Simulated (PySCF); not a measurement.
# At⁺ (astatine, charge +1): MN15 calculation

Configuration: [Xe] 4f14 5d10 6s2 6p4, high-spin 3P determinant. Calculation: PySCF 2.14, in aug-cc-pwCVDZ-PP with ECP60MDF; a scalar-relativistic core potential.

- Total energy: -261.5664 hartree
- One-electron energy: -446.2735 hartree
- Hartree (Coulomb) energy: 203.3054 hartree
- Exchange-correlation energy: -18.5982 hartree
- ⟨S²⟩: 2.0019
- ⟨L²⟩: 2.007
- Sum of ⟨r⟩: 32.29 bohr
- Sum of ⟨r²⟩: 57.50 bohr²
- Traceless quadrupole moment −½Σ⟨3z² − r²⟩ along its main axis: -2.84 e·bohr²

| shell | electrons | mean orbital energy (eV) | spread (eV) | rms radius, mean of both spins (bohr) |
| --- | --- | --- | --- | --- |
| 5s β | 1 | -195.72 | 0 | 0.847 |
| 5s α | 1 | -195.65 | 0 | 0.847 |
| 5p α | 3 | -128.21 | 0.633 | 0.965 |
| 5p β | 3 | -128.12 | 0.573 | 0.965 |
| 5d α | 5 | -50.902 | 0.783 | 1.21 |
| 5d β | 5 | -50.574 | 0.532 | 1.21 |
| 6s α | 1 | -31.971 | 0 | 2.03 |
| 6s β | 1 | -29.821 | 0 | 2.03 |
| 6p α | 3 | -17.028 | 1.277 | 2.62 |
| 6p β | 1 | -15.392 | 0 | 2.62 |

Energies and moments cover only the electrons outside the core potential. Spin-orbit coupling is strong in this species (close to jj coupling), so the high-spin LS determinant is a model state, not a physical level.
